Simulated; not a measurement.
`C[SiH](O)[SiH3]` + `C=NC=N` → `C=N/C=N/[SiH3]` + `C[SiH2]O`  (cleavage of the Si–Si bond)

Program: an electronic-structure code. Geometries: PBE0-D4/def2-TZVP. ΔE: electronic, gas phase. CCSD(T)/CBS is the MP2 limit (def2-TZVPP, def2-QZVPP) plus CCSD(T) − MP2 in def2-TZVPP, frozen cores. This one scheme is used for every species. Functionals use def2-TZVPP. B3LYP here is the variant with VWN-RPA as its local correlation; programs differ in this. Each species was taken in one conformer, which may not be the lowest.

| level | ΔE (kJ/mol) | difference from CCSD(T)/CBS |
| --- | --- | --- |
| PBE0-D4 | -32.6 | 11.4 |
| B3LYP-D4 | -44.9 | -0.9 |
| ωB97X-V | -43.8 | 0.2 |
| B2PLYP | -50.2 | -6.2 |
| PBE | -29.3 | 14.7 |
| r2SCAN | -42.0 | 2.0 |
| B3LYP | -46.2 | -2.2 |
| HF/def2-TZVPP | -61.1 | -17.1 |
| MP2/def2-TZVPP | -54.7 | -10.7 |
| SCS-MP2/def2-TZVPP | -55.5 | -11.5 |
| CCSD/def2-TZVPP | -44.6 | -0.6 |
| CCSD(T)/def2-TZVPP | -42.7 | 1.3 |
| MP2/def2-QZVPP | -56.1 | -12.1 |
| SCS-MP2/def2-QZVPP | -56.7 | -12.7 |
| HF/CBS(def2) | -63.1 | -19.1 |
| CCSD/CBS(def2) | -45.9 | -1.9 |
| CCSD(T)/CBS | -44.0 | 0 |

Largest T1 diagnostic among the species: 0.015.

In def2-TZVPP, CCSD(T) changes the Hartree–Fock value by +18.4 kJ/mol (the triples alone add +1.9 kJ/mol) and MP2 changes it by +6.4 kJ/mol. From PBE to PBE0 (25 % exact exchange), in def2-TZVPP and without D4, ΔE moves by −4.2 kJ/mol.

CCSD(T)/CBS has its own doubt, a few kJ/mol and more with outer-core shells, so smaller differences from it don't rank the levels.

Wall times of runs on species here (8 to 12 atoms): PBE0-D4/def2-TZVPP single point (4 runs), 2.5 to 3.1 s each; wB97X-V/def2-TZVPP single point (4 runs), 6 to 8.5 s each; PBE0-D4/def2-TZVP relaxation (4 runs), 19 to 39 s each; PBE0-D4/def2-TZVP vibrational analysis (3 runs), 77 s to 2.4 min each. They ran on 2 to 4 threads of Arm Neoverse V1 (where recorded). Some hosts were shared with other jobs. The program was a development build.
